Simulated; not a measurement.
Consider the formal exchange of groups at the Si–O bond: `N[Si](N)(O)O` + `CC(F)S` → `N[Si](N)(O)F` + `CC(O)S`.

Program: an electronic-structure code. Geometries: PBE0-D4/def2-TZVP. ΔE: electronic, gas phase. CBS: MP2 limit from def2 TZ/QZ plus the TZ coupled-cluster correction, frozen cores. DFT in def2-TZVPP. One conformer a species, not always the lowest.

| level | ΔE (eV) |
| --- | --- |
| PBE-D4 | -0.35 |
| r2SCANh | -0.37 |
| HF/def2-SVP | -0.41 |
| CCSD(T)/def2-SVP | -0.46 |
| HF/def2-TZVPP | -0.39 |
| SCS-MP2/def2-TZVPP | -0.42 |
| CCSD(T)/def2-TZVPP | -0.41 |
| HF/CBS(def2) | -0.41 |

Problem. What does CCSD(T)/CBS give? (Best estimate.)

Solution. Computed: -0.42 eV. The listed levels differ from it by 0.07, 0.05, 0.01, -0.04, 0.03, 0.00, 0.01, 0.01 eV.

Largest T1 diagnostic among the species: 0.011.

Leaving LDA and LC-ωPBE aside and taking each functional with its dispersion term where it has one, the values, not all of them listed here, spread over 0.07 eV, from PBE-QIDH to BLYP-D4. At CCSD(T), def2-SVP lies −0.05 eV from the extrapolated value and def2-TZVPP +0.01 eV. From BLYP to BHLYP (50 % exact exchange), in def2-TZVPP and without D4, ΔE moves by −0.04 eV.

CCSD(T)/CBS has its own doubt, a few kJ/mol and more with outer-core shells, so smaller differences from it don't rank the levels.

Wall times of runs on species here (9 to 11 atoms): BLYP-D4/def2-TZVPP single point (4 runs), 1.4 to 6 s each; PBE0-D4/def2-TZVP vibrational analysis (4 runs), 84 s to 4.3 min each. They ran on 2 to 4 threads of various Arm Neoverse and Intel Xeon processors (where recorded). Some hosts were shared, so the times are rough. The program was a development build.
